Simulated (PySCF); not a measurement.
F$_{7}$Re (SMILES [F][Re]([F])([F])([F])([F])([F])[F]), singlet, at a GFN2-xTB geometry (such geometries of metal compounds can be far from the true shape) (core potentials on Re).

Input for PySCF:
```python
from pyscf import gto, scf, dft

mol = gto.M(
    atom='''
Re    0.00000000    0.00000000    0.00000000
F     0.26548101    1.80612236   -0.29229660
F     0.04380752   -0.28931968   -1.74793913
F    -0.04380752    0.28931968    1.74793913
F    -1.65749255    0.80027314   -0.17400229
F     0.86031045   -1.61084100    0.28818856
F    -1.28986775   -1.31152636    0.18475728
F     1.82156884    0.31597187   -0.00664695
''',
    basis='def2-svp',
    ecp={'Re': 'def2-svp'},
    verbose=3,
)

mf = dft.RKS(mol)
mf.xc = 'camb3lyp'
mf = mf.density_fit(auxbasis='def2-universal-jkfit')
mf.kernel()
mf.analyze()
```

Q: Estimate the HOMO energy that DF-CAMB3LYP/def2-SVP (PySCF) returns for this input.

A: -12.86 eV

Q: What nuclear repulsion energy does DF-CAMB3LYP/def2-SVP give?

A: 612.8388 Eh

Q: Give the number of basis functions at the level DF-CAMB3LYP/def2-SVP.

A: 130

Q: What is the computed HOMO-LUMO gap (DF-CAMB3LYP/def2-SVP)?

A: 7.35 eV

Q: What total energy does DF-CAMB3LYP/def2-SVP give?

A: -776.5112 Eh

Q: Roughly what does it cost on one core?

A: about 13 core-seconds (a rough figure).
